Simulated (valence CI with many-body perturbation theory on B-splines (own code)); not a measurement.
## Forbidden lines of Fl10+

Computed by valence CI with perturbative core correlation (CI+MBPT): four valence electrons over a frozen Dirac-Fock core [Rn] 5f14, radial functions for each j: 7 s, 7 p, 8 d, 6 f, 4 g, 1 h, with the one-electron correlation potential Σ1 (screened to all orders), the two-electron term Σ2, the three-electron term Σ3, Breit, model QED; selected single and double excitations, second order for the rest, scaled by the run's own slope (own B-spline code, finite nucleus).

No measured spectrum was set against this ion. As an estimate, terms of the open shell hold to 2 to 4 % of their energy, and close levels can change places. Excitations out of the core, of the other parity, are not computed and may begin above about 42.3 eV (a cautious bound); beyond it only levels of the ground parity were kept, without lifetimes. The start configuration was taken from a lighter ion of the sequence.

Lines 51 to 100 of 119 in falling wavelength, among levels below 340780 cm⁻¹, chosen from the decays that carry over 1 % of a level's rate. Wavelengths and rates use the calculated energies, so an error of 2000 cm⁻¹ moves a line at 203.8 nm by 4.1 % and its rate by three times that or more. Electric multipoles are in the length gauge, E1 and E2 with the static RPA response of the core. S is in atomic units (e²a₀⁴ for E2 and M2, e²a₀⁶ for E3), for M1 in squared Bohr magnetons. Weak lines are less certain than strong ones. Lines between different terms over intervals too small for the method are left out, as are lines whose strength nearly cancels.

Levels are named by their leading jj configuration (3d3/2^4 stands for four electrons in 3d with j = 3/2), which in mixed levels can hold well under half, so a name can repeat and another be missing. Letters in brackets count levels of one name in rising energy.

```
λ vac (nm)                      Upper                      Lower  Type   A (s⁻¹)  S (a.u.)
     205.2    (6d3/2 6d5/2^3) J=4 [a]  (6d3/2^2 6d5/2^2) J=3 [a]    M1  9.71e+02  2.80e+00
     204.1    (6d3/2 6d5/2^3) J=2 [a]  (6d3/2^2 6d5/2^2) J=3 [b]    M1  1.02e+03  1.61e+00
     203.8  (6d3/2^2 6d5/2^2) J=4 [b]        (6d3/2^3 6d5/2) J=3    M1  3.40e+02  9.59e-01
     202.2    (6d3/2 6d5/2^3) J=4 [b]  (6d3/2^2 6d5/2^2) J=4 [c]    M1  7.44e+02  2.05e+00
     201.5  (6d3/2^2 6d5/2^2) J=2 [a]        (6d3/2^3 6d5/2) J=1    M1  2.37e+03  3.60e+00
     200.4    (6d3/2 6d5/2^3) J=4 [a]  (6d3/2^2 6d5/2^2) J=4 [a]    M1  2.68e+03  7.19e+00
     200.4        (6d3/2 6d5/2^3) J=5      (6d3/2^2 6d5/2^2) J=5    M1  6.04e+02  1.98e+00
     196.9    (6d3/2 6d5/2^3) J=3 [b]  (6d3/2^2 6d5/2^2) J=4 [b]    M1  3.47e+02  6.89e-01
     196.4    (6d3/2 6d5/2^3) J=1 [b]  (6d3/2^2 6d5/2^2) J=2 [c]    M1  8.28e+02  6.98e-01
     194.3    (6d3/2 6d5/2^3) J=3 [b]  (6d3/2^2 6d5/2^2) J=2 [b]    M1  4.87e+02  9.27e-01
     193.0        (6d3/2 6d5/2^3) J=6      (6d3/2^2 6d5/2^2) J=5    M1  1.06e+03  3.69e+00
     192.8  (6d3/2^2 6d5/2^2) J=3 [b]        (6d3/2^3 6d5/2) J=4    M1  9.24e+02  1.72e+00
     192.4    (6d3/2 6d5/2^3) J=3 [b]  (6d3/2^2 6d5/2^2) J=3 [b]    M1  1.00e+03  1.86e+00
     192.0        (6d3/2^3 6d5/2) J=2              (6d3/2^4) J=0    E2  7.51e+00  8.75e-01
     191.9    (6d3/2 6d5/2^3) J=3 [c]  (6d3/2^2 6d5/2^2) J=2 [c]    M1  7.01e+02  1.29e+00
     191.5  (6d3/2^2 6d5/2^2) J=3 [b]        (6d3/2^3 6d5/2) J=2    M1  4.49e+01  8.18e-02
     191.2    (6d3/2 6d5/2^3) J=3 [a]  (6d3/2^2 6d5/2^2) J=2 [a]    M1  2.53e+03  4.59e+00
     189.6  (6d3/2^2 6d5/2^2) J=2 [b]        (6d3/2^3 6d5/2) J=2    M1  3.27e+02  4.14e-01
     189.1           (6d3/2^3 7s) J=1  (6d3/2^2 6d5/2^2) J=2 [c]    M1  7.38e+01  5.55e-02
     188.4  (6d3/2^2 6d5/2^2) J=4 [b]        (6d3/2^3 6d5/2) J=4    M1  1.42e+01  3.17e-02
     183.1    (6d3/2 6d5/2^3) J=2 [a]      (6d3/2^2 6d5/2^2) J=1    M1  5.21e+02  5.93e-01
     176.5        (6d3/2 6d5/2^3) J=5  (6d3/2^2 6d5/2^2) J=4 [a]    M1  3.46e+02  7.77e-01
     175.2    (6d3/2 6d5/2^3) J=1 [a]  (6d3/2^2 6d5/2^2) J=2 [a]    M1  2.14e+03  1.28e+00
     172.0    (6d3/2 6d5/2^3) J=1 [a]  (6d3/2^2 6d5/2^2) J=0 [a]    M1  2.06e+03  1.17e+00
     162.5  (6d3/2^2 6d5/2^2) J=2 [c]        (6d3/2^3 6d5/2) J=3    M1  1.93e+03  1.54e+00
     161.6    (6d3/2 6d5/2^3) J=2 [a]  (6d3/2^2 6d5/2^2) J=3 [a]    M1  1.02e+03  7.98e-01
     156.1    (6d3/2 6d5/2^3) J=1 [b]  (6d3/2^2 6d5/2^2) J=2 [b]    M1  7.07e+01  2.99e-02
     154.9    (6d3/2 6d5/2^3) J=3 [c]  (6d3/2^2 6d5/2^2) J=4 [b]    M1  7.53e+01  7.26e-02
     154.9    (6d3/2 6d5/2^3) J=3 [c]  (6d3/2^2 6d5/2^2) J=4 [b]    E2  2.47e+01  1.38e+00
     154.2    (6d3/2 6d5/2^3) J=3 [b]  (6d3/2^2 6d5/2^2) J=3 [a]    M1  2.74e+02  2.61e-01
     152.8    (6d3/2 6d5/2^3) J=2 [a]  (6d3/2^2 6d5/2^2) J=2 [a]    M1  4.69e+01  3.10e-02
     151.8  (6d3/2^2 6d5/2^2) J=2 [c]        (6d3/2^3 6d5/2) J=2    M1  6.64e+02  4.30e-01
     151.5    (6d3/2 6d5/2^3) J=3 [b]  (6d3/2^2 6d5/2^2) J=4 [a]    M1  3.72e+02  3.36e-01
     150.9  (6d3/2^2 6d5/2^2) J=4 [c]        (6d3/2^3 6d5/2) J=3    M1  6.81e+02  7.81e-01
     150.1  (6d3/2^2 6d5/2^2) J=2 [b]        (6d3/2^3 6d5/2) J=1    M1  1.33e+02  8.32e-02
     147.4    (6d3/2 6d5/2^3) J=4 [b]  (6d3/2^2 6d5/2^2) J=3 [b]    M1  7.84e+02  8.37e-01
     146.1    (6d3/2 6d5/2^3) J=3 [b]  (6d3/2^2 6d5/2^2) J=2 [a]    M1  7.25e+01  5.87e-02
     144.9        (6d3/2 6d5/2^3) J=0      (6d3/2^2 6d5/2^2) J=1    M1  1.65e+03  1.86e-01
     142.4    (6d3/2 6d5/2^3) J=1 [b]      (6d3/2^2 6d5/2^2) J=1    M1  3.85e+02  1.24e-01
     142.3  (6d3/2^2 6d5/2^2) J=4 [c]        (6d3/2^3 6d5/2) J=4    E2  1.47e+01  6.88e-01
     133.1    (6d3/2 6d5/2^3) J=4 [b]      (6d3/2^2 6d5/2^2) J=5    M1  1.05e+03  8.25e-01
     129.7  (6d3/2^2 6d5/2^2) J=2 [d]        (6d3/2^3 6d5/2) J=3    E2  3.03e+01  4.96e-01
     129.7  (6d3/2^2 6d5/2^2) J=2 [d]        (6d3/2^3 6d5/2) J=3    M1  2.05e+01  8.28e-03
     127.1    (6d3/2 6d5/2^3) J=3 [c]  (6d3/2^2 6d5/2^2) J=3 [a]    M1  2.49e+02  1.33e-01
     123.9    (6d3/2 6d5/2^3) J=4 [b]  (6d3/2^2 6d5/2^2) J=3 [a]    M1  7.92e+01  5.02e-02
     123.4    (6d3/2 6d5/2^3) J=1 [b]  (6d3/2^2 6d5/2^2) J=2 [a]    M1  9.17e+02  1.92e-01
     123.3  (6d3/2^2 6d5/2^2) J=2 [d]        (6d3/2^3 6d5/2) J=4    E2  2.36e+01  3.00e-01
     122.8  (6d3/2^2 6d5/2^2) J=2 [d]        (6d3/2^3 6d5/2) J=2    M1  9.42e+01  3.23e-02
     122.1    (6d3/2 6d5/2^3) J=4 [b]  (6d3/2^2 6d5/2^2) J=4 [a]    M1  3.06e+02  1.86e-01
     121.8    (6d3/2 6d5/2^3) J=1 [b]  (6d3/2^2 6d5/2^2) J=0 [a]    M1  2.84e+02  5.70e-02
```

Cost: the calculation behind this took 10 min (wall time) on one thread of Intel Xeon at 2.3 GHz. The host was shared with other jobs, which can slow a run.
